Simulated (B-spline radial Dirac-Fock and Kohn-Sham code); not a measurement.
# Relativistic shifts of the levels of Mt

System: the free meitnerium atom, 1s2 2s2 2p6 3s2 3p6 3d10 4s2 4p6 4d10 4f14 5s2 5p6 5d10 5f14 6s2 6p6 6d7 7s2 (predicted ground configuration).

Both columns are ΔSCF binding energies of the configuration average from a B-spline atomic structure program: non-relativistic Hartree-Fock with a point nucleus, and Dirac-Fock with a finite nucleus and the Coulomb interaction alone, averaged over the two j levels with weights 2j+1.

```tsv
shell	Hartree-Fock (eV)	Dirac-Fock (eV)	shift (eV)	shift (%)
1s	143580.2	178677.9	+35097.65	+24.44
2s	25943.9	35993.5	+10049.66	+38.74
2p	25211.8	28741.7	+3529.94	+14.00
3s	6989.3	9643.3	+2653.99	+37.97
3p	6619.1	7649.7	+1030.64	+15.57
3d	5934.1	5902.4	-31.69	-0.53
4s	1974.1	2748.8	+774.68	+39.24
4p	1791.7	2085.3	+293.61	+16.39
4d	1451.6	1439.1	-12.56	-0.87
4f	973.0	892.5	-80.43	-8.27
5s	487.5	703.4	+215.84	+44.27
5p	407.4	480.9	+73.47	+18.03
5f	77.11	55.63	-21.48	-27.86
6s	80.16	124.3	+44.15	+55.07
6p	52.93	63.17	+10.23	+19.33
6d	13.19	8.90	-4.29	-32.55
7s	5.89	9.89	+3.99	+67.81
```

Relativity binds 1s, 2s, 2p, 3s, 3p, 4s, 4p, 5s, 5p, 6s, 6p, 7s more strongly, among those listed most of all 7s in relative terms, and 3d, 4d, 4f, 5f, 6d more weakly, because the contracted s and p shells screen the nucleus better.

Values without a named source are computed, but for edge energies of neutral atoms, which are taken from tables.
